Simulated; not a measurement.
Spin states of [RuCl4]−, started tetrahedral. Each multiplicity (2, 4, 6) was relaxed separately from this start (or a copy with other small noise):

```xyz
5

Ru    -0.0140     0.0143     0.0113
Cl    -0.0407     0.0113     2.4409
Cl     2.3601    -0.0914    -0.7647
Cl    -1.1481     2.0299    -0.8624
Cl    -1.1573    -1.9641    -0.8250
```

Charge -1. Energies are electronic, without zero-point terms. Only these multiplicities were tried. The multiplicity alone is fixed; the spatial state is the one that the search reached.

Problem. What spin state does B3LYP (VWN5)/def2-TZVPD with def2 ECPs (unrestricted) prefer here?

Solution. Quartet < sextet < doublet. The quartet lies lowest; the sextet follows 2.9 kcal/mol above it (close enough that another functional may reverse it).

```tsv
state	ΔE (kcal/mol)	<S²>	point group	bonding	Hessian
doublet	9.9	0.76	C2v	same bonds, four-coordinate with largest angles of 142° and 109°	minimum
quartet	0.0	3.77	D2d	same bonds, four-coordinate with largest angles of 171° and 171°	very flat minimum (lowest mode 17 cm⁻¹; its symmetry is not resolved)
sextet	2.9	8.76	Td	same bonds, tetrahedral	minimum
```

- doublet: distances Ru1–Cl2 2.256 Å, Ru1–Cl3 2.315 Å, Ru1–Cl4 2.315 Å, Ru1–Cl5 2.256 Å; angles at Ru1 101, 101, 101, 101, 109, 142°.
- quartet: distances Ru1–Cl2 2.311 Å, Ru1–Cl3 2.310 Å, Ru1–Cl4 2.311 Å, Ru1–Cl5 2.311 Å; angles at Ru1 90, 90, 90, 90, 171, 171°.
- sextet: distances Ru1–Cl2 2.368 Å, Ru1–Cl3 2.368 Å, Ru1–Cl4 2.368 Å, Ru1–Cl5 2.368 Å; angles at Ru1 109, 109, 109, 109, 109, 109°.

Spin–orbit coupling is left out, which matters for heavy atoms.
